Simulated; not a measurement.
Tuning the range parameter of LC-ωPBE so that −HOMO meets the ionisation energy; basis def2-SVP. System: MoMe6 (C₆H₁₈Mo). Charge 0, multiplicity 1. Geometry: r2SCAN-D4/def2-SVP. The ionised state is a doublet.

Geometry of the singlet:

Cartesian coordinates in Å:
```
Mo 0.169 -0.125 -0.084
C -1.179 1.402 -0.876
H -1.860 1.885 -0.166
H -1.773 0.864 -1.637
H -0.577 2.172 -1.387
C 0.816 0.148 -2.078
H 0.062 0.092 -2.877
H 1.524 -0.697 -2.194
H 1.382 1.089 -2.180
C -1.764 -0.537 0.849
H -2.396 0.325 1.093
H -1.498 -1.064 1.784
H -2.327 -1.233 0.206
C -0.013 -2.230 -0.180
H -0.710 -2.517 -0.985
H -0.278 -2.773 0.738
H 1.011 -2.522 -0.487
C -0.017 1.355 1.514
H 0.410 0.934 2.439
H -1.021 1.744 1.721
H 0.630 2.186 1.179
C 2.086 -0.085 0.808
H 2.570 0.891 0.956
H 2.678 -0.673 0.079
H 2.075 -0.633 1.765
```

In the def2 sets Mo takes a core potential; there is no spin–orbit coupling.

| ω (1/bohr) | HOMO (eV) | LUMO (eV) | vertical IE (eV) | HOMO + IE (eV) |
| --- | --- | --- | --- | --- |
| 0.1 | -7.19 | -1.54 | 8.25 | 1.06 |
| 0.2 | -8.32 | -0.65 | 8.49 | 0.18 |
| 0.3 | -9.08 | -0.14 | 8.76 | -0.32 |

Estimate the row for 0.15 bohr⁻¹.


```
ω (1/bohr)  HOMO (eV)  LUMO (eV)  vertical IE (eV)  HOMO + IE (eV)
      0.15      -7.80      -1.03              8.36            0.55
```

Where does the tuning condition hold?

Near ω = 0.24 bohr⁻¹, by linear interpolation.

Run times: 8 timed runs behind this (inputs of 25 atoms) needed 3.6 to 18 s of wall time each (median 7.4 s), on 4 threads of Arm Neoverse V2. Launch command: `dft run in.yaml --threads 4 --pin off --events-out ev --progress --plain --max-ram 4787MiB`. The hosts were shared with other jobs. The program was a development build.
